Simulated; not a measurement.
The gradient vanishes at this geometry of [BeH2]+.

```xyz
3

Be     0.0000     0.0000     0.0000
H      0.6123    -0.8125     1.0580
H     -0.6123     0.8125    -1.0580
```
Charge +1, spin multiplicity 2.

### Question
Minimum or saddle, according to MP2/def2-TZVP, unrestricted, no frozen orbitals?

### Answer
Saddle of order 3, 4040i, 290i, 290i cm⁻¹. Modes (cm⁻¹): 4040i, 290i, 290i, 1627. The lowest imaginary mode moves mainly H2, H3. Stepping along it and relaxing lowers the energy by 5.62 kcal/mol: one Be–H bond shortens and the other stretches, leaving that H only loosely bound to BeH (that point against this one: Be–H 1.32/1.78 against 1.47 Å, perhaps another electronic state), and the point group is then C∞v (minimum). At the final point <S²> of the reference = 0.75. At the first point: <S²> of the reference determinant is 0.85 against 0.75 for a pure state. At the first point: An imaginary wavenumber of thousands of cm⁻¹ is too large for a motion of nuclei on one smooth surface; it usually comes from a determinant near an instability or a crossing of states.
